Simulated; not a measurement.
Species: Lr4+. Configuration: [Hg] 5f13 6p4 7p2 (not the ground configuration). Calculated with a radial shooting solver on a logarithmic mesh with Libxc functionals: scalar-relativistic Kohn-Sham, exchange-only LDA, spin-polarised, spherical densities, point nucleus; open shells are filled with parallel spins first (spin-orbit coupling, left out, can overturn this in heavy ions).

Unscreened Slater integrals over Kohn-Sham orbitals (eV). They are taken over the spin-up orbitals. Empty in this configuration: 6d.

integral,value
"F0(7p,7p)",8.0328
"F2(7p,7p)",4.4780
"F0(7p,5f)",10.300
"F2(7p,5f)",2.1197
"G2(7p,5f)",0.56656
"G4(7p,5f)",0.52033
"F0(7p,6p)",9.8382
"F2(7p,6p)",3.0370
"G0(7p,6p)",0.55512
"G2(7p,6p)",0.80371
"F0(7p,6s)",10.104
"G1(7p,6s)",1.0509
"F0(7p,6d)",9.3342
"F2(7p,6d)",3.8898
"G1(7p,6d)",1.8441
"G3(7p,6d)",1.5667
"F0(5f,5f)",26.289
"F2(5f,5f)",13.213
"F4(5f,5f)",8.6969
"F6(5f,5f)",6.4132
"F0(5f,6p)",19.969
"F2(5f,6p)",8.5540
"G2(5f,6p)",4.9874
"G4(5f,6p)",3.8062
"F0(5f,6s)",23.118
"G3(5f,6s)",6.8390
"F0(5f,6d)",15.621
"F2(5f,6d)",5.1700
"F4(5f,6d)",2.7210
"G1(5f,6d)",2.3402
"G3(5f,6d)",1.9482
"G5(5f,6d)",1.5271
"F0(6p,6p)",17.396
"F2(6p,6p)",9.5946
"F0(6p,6s)",18.981
"G1(6p,6s)",11.571
"F0(6p,6d)",14.462
"F2(6p,6d)",7.2560
"G1(6p,6d)",8.1358
"G3(6p,6d)",5.1664
"F0(6s,6s)",21.380
"F0(6s,6d)",15.185
"G2(6s,6d)",4.0066
"F0(6d,6d)",12.811
"F2(6d,6d)",6.9877
"F4(6d,6d)",4.7395

Derived for the open shells (J is the average intra-shell exchange parameter used in DFT+U). 5f: F4/F2 = 0.658, F6/F2 = 0.485, J = (286 F2 + 195 F4 + 250 F6)/6435 = 1.100 eV. 6p: J = F2/5 = 1.919 eV. 7p: J = F2/5 = 0.8956 eV.

Run time: the calculation behind this took 0.51 s (wall time) on one thread (processor not recorded).
